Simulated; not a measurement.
The numbers below are computed, except where a source is named.
At II, 84 electrons, occupied as [Hg] 6p4. Level of theory: scalar-relativistic Kohn-Sham, exchange-only r2SCAN, spin-polarised, spherical densities, finite nucleus; open shells are filled with parallel spins first (spin-orbit coupling, left out, can overturn this in heavy ions); meta-GGA in the generalised Kohn-Sham scheme; Fermi nuclear charge, rms radius 5.5391 fm (a radial shooting solver on a logarithmic mesh with Libxc functionals).

Unscreened Slater integrals over Kohn-Sham orbitals (cm^-1). They are taken over the spin-up orbitals.

\begin{tabular}{lr}
integral & value \\ \hline
F0(6p,6p) & 80031 \\
F2(6p,6p) & 43569 \\
F0(6p,6s) & 88180 \\
G1(6p,6s) & 54940 \\
F0(6p,5d) & 98695 \\
F2(6p,5d) & 30703 \\
G1(6p,5d) & 10713 \\
G3(6p,5d) & 9411.8 \\
F0(6s,6s) & 100730 \\
F0(6s,5d) & 119870 \\
G2(6s,5d) & 22501 \\
F0(5d,5d) & 176080 \\
F2(5d,5d) & 92558 \\
F4(5d,5d) & 62235 \\
\end{tabular}

Derived for the open shells (J is the average intra-shell exchange parameter used in DFT+U). 6p: J = F2/5 = 8714 cm^-1.

Run time: the calculation behind this took 0.28 s of wall time on one thread (processor not recorded).
